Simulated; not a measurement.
Isolated molecules relaxed with PBE0-D4/def2-TZVP; ΔE leaves out vibrations. CCSD(T)/CBS is the MP2 limit (def2-TZVPP, def2-QZVPP) plus CCSD(T) − MP2 in def2-TZVPP, frozen cores. This one scheme is used for every species. Functionals use def2-TZVPP. Elements past krypton have def2 core potentials. For Sn outer-core shells are correlated without core-valence functions, which leaves a few kJ/mol of doubt a bond. One conformer a species, not always the lowest.

Consider the formal exchange of groups at a B–C bond: `B[CH2][SnH2][Cl]` + `BC` → `BBC` + `[CH3][SnH2][Cl]`.

`B[CH2][SnH2][Cl]`:

Cartesian coordinates in Å:
```
B 0.912 1.141 0.596
C 0.248 0.734 -0.708
Sn -0.845 -0.992 0.061
Cl 0.351 -2.844 -0.702
H 1.938 0.626 0.940
H 0.365 1.902 1.343
H 0.858 0.272 -1.485
H -0.533 1.373 -1.123
H -2.378 -1.067 -0.675
H -0.918 -1.145 1.754
```

`BC`:

Z-matrix (Å, degrees):
```
C
B 1 1.548
H 1 1.091 2 115.2
H 1 1.105 2 103.3 3 -114.8
H 1 1.091 2 115.2 3 130.4
H 2 1.199 1 120.9 3 -157.0
H 2 1.199 1 120.9 3 26.7
```

`BBC`:

Z-matrix (Å, degrees):
```
C
B 1 1.564
H 1 1.091 2 116.3
H 1 1.100 2 106.4 3 120.0
H 1 1.095 2 111.4 3 -126.3
B 2 1.639 1 128.0 3 -9.5
H 2 1.210 1 116.2 3 172.3
H 6 1.201 2 122.0 1 93.1
H 6 1.201 2 122.4 1 -89.2
```

`[CH3][SnH2][Cl]`:

Z-matrix (Å, degrees):
```
C
Sn 1 2.127
H 1 1.091 2 110.1
H 1 1.089 2 109.2 3 -120.2
H 1 1.089 2 109.3 3 120.2
Cl 2 2.342 1 105.7 3 179.3
H 2 1.705 1 113.6 3 64.1
H 2 1.705 1 113.7 3 -65.4
```

```csv
species,r2SCAN energy (Eh)
`B[CH2][SnH2][Cl]`,-741.12362
`BC`,-65.91210
`BBC`,-91.32437
`[CH3][SnH2][Cl]`,-715.70037
```

Q: Work out ΔE.

A: ΔE = (-91.32437) + (-715.70037) − (-741.12362) − (-65.91210) = 0.01098 Eh = +0.30 eV. CCSD(T)/CBS gives +0.39 eV.

Largest T1 diagnostic among the species: 0.012.

In def2-TZVPP, CCSD(T) changes the Hartree–Fock value by +0.09 eV (the triples alone add +0.03 eV) and MP2 changes it by +0.17 eV. The D4 term adds +0.04 eV with B3LYP and +0.02 eV with PBE0; it sums over pairs of atoms, weighted by their polarisabilities, and B3LYP, whose exchange is more repulsive, gets the larger term.

B3LYP here is the variant with VWN-RPA as its local correlation; programs differ in this.

Wall times of runs on species here (7 to 10 atoms): PBE0-D4/def2-TZVPP single point (4 runs), 1.3 to 3.1 s each on 2 to 4 threads; CCSD(T)/def2-QZVPP single point, 6.5 s on one NVIDIA H100 GPU, with 2 threads; MP2/def2-QZVPP single point (3 runs), 12 to 20 s each on 2 to 4 threads; PBE0-D4/def2-TZVP relaxation (4 runs), 12 to 45 s each on 2 to 4 threads; CCSD(T)/def2-TZVPP single point (4 runs), 7 s to 2.7 min each on 2 to 4 threads; PBE0-D4/def2-TZVP vibrational analysis (3 runs), 38 to 74 s each on 2 threads. The processor was Arm Neoverse V1 (where recorded). Some hosts and some GPUs were shared, and the program was a development build.
